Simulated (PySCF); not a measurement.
Species: `C[Si]([SiH3])([SiH3])CC(F)(F)F`. The columns A, B, C and D hold Mulliken, IAO, Hirshfeld and ESP-fitted charges (e) of one PBE0/pcSseg-1 density (PySCF), in a shuffled order. Coordinates in Å (GFN2-xTB); the density's dipole moment is (-1.55, -1.41, -1.55) D.

| atom | x | y | z | A | B | C | D |
| --- | --- | --- | --- | --- | --- | --- | --- |
| C1 | -1.391 | -1.219 | -1.343 | -0.211 | -0.585 | -0.600 | -0.687 |
| Si2 | -0.476 | -0.108 | -0.073 | +0.220 | +0.132 | +0.367 | +0.474 |
| Si3 | -1.086 | 2.115 | -0.490 | +0.204 | +0.310 | +0.156 | +0.297 |
| Si4 | -0.751 | -1.063 | 2.049 | +0.204 | +0.310 | +0.164 | +0.297 |
| C5 | 1.365 | -0.370 | -0.645 | -0.185 | -0.557 | -0.563 | -0.562 |
| C6 | 2.313 | 0.406 | 0.202 | +0.254 | +0.781 | +0.572 | +0.806 |
| F7 | 2.081 | 1.735 | 0.168 | -0.085 | -0.275 | -0.190 | -0.290 |
| F8 | 3.605 | 0.256 | -0.156 | -0.106 | -0.274 | -0.206 | -0.289 |
| F9 | 2.256 | 0.063 | 1.505 | -0.085 | -0.275 | -0.192 | -0.290 |
| H10 | -2.461 | -1.188 | -1.163 | +0.040 | +0.146 | +0.145 | +0.156 |
| H11 | -1.225 | -0.894 | -2.367 | +0.042 | +0.144 | +0.156 | +0.154 |
| H12 | -1.082 | -2.259 | -1.278 | +0.042 | +0.144 | +0.157 | +0.154 |
| H13 | -0.656 | 2.604 | -1.805 | -0.069 | -0.059 | -0.044 | -0.091 |
| H14 | -2.551 | 2.210 | -0.465 | -0.077 | -0.065 | -0.070 | -0.102 |
| H15 | -0.572 | 3.043 | 0.514 | -0.074 | -0.047 | -0.061 | -0.090 |
| H16 | -0.131 | -2.387 | 2.179 | -0.069 | -0.059 | -0.045 | -0.091 |
| H17 | -2.187 | -1.244 | 2.297 | -0.077 | -0.065 | -0.072 | -0.102 |
| H18 | -0.225 | -0.222 | 3.123 | -0.074 | -0.047 | -0.063 | -0.090 |
| H19 | 1.658 | -1.418 | -0.580 | +0.052 | +0.171 | +0.193 | +0.174 |
| H20 | 1.513 | -0.048 | -1.675 | +0.052 | +0.171 | +0.196 | +0.174 |

Task: Which column most likely holds the ESP-fitted charges?

Result: C. Σ q r misses the density's dipole by 0.09 D (C), 1.29 D (D), 1.52 D (A), 2.51 D (B). Charges fitted to the outside potential are the only set here that is tied to the molecule's multipoles.

Task: And the Hirshfeld charges?

Result: A. The mean sizes are 0.111 e (A), 0.211 e (C), 0.231 e (B), 0.269 e (D), and Hirshfeld charges are commonly the smallest of these schemes.

As computed, A = Hirshfeld, B = Mulliken, C = ESP-fitted, D = IAO. Hydrogens on carbon: Hirshfeld +0.04 to +0.05, Mulliken +0.14 to +0.17, ESP-fitted +0.15 to +0.20, IAO +0.15 to +0.17 e.

The IAO scheme counts the electrons in orthogonalised intrinsic atomic orbitals, a minimal basis polarised so that it spans the occupied orbitals exactly. The Hirshfeld scheme weights the molecular density at each point by an atom's share of the summed free-atom densities.

One conformer (not necessarily the lowest) at the GFN2-xTB geometry, without solvent, vibrations or thermal averaging.

These values come from a run that also computed NMR shieldings. Hardware: an Arm Neoverse V1 with one thread, shared host with 32 logical CPUs at a one-minute load of 14. Cost: 62 s (with the writing of density and orbital grids), 1.1 GiB resident at most.

Shape of the structure used: `[CH3:1][Si:2]([SiH3:3])([SiH3:4])[CH2:5][C:6]([F:7])([F:8])[F:9]`: C1–Si2–C5–C6 180°, Si2–C5–C6–F7 -60°.
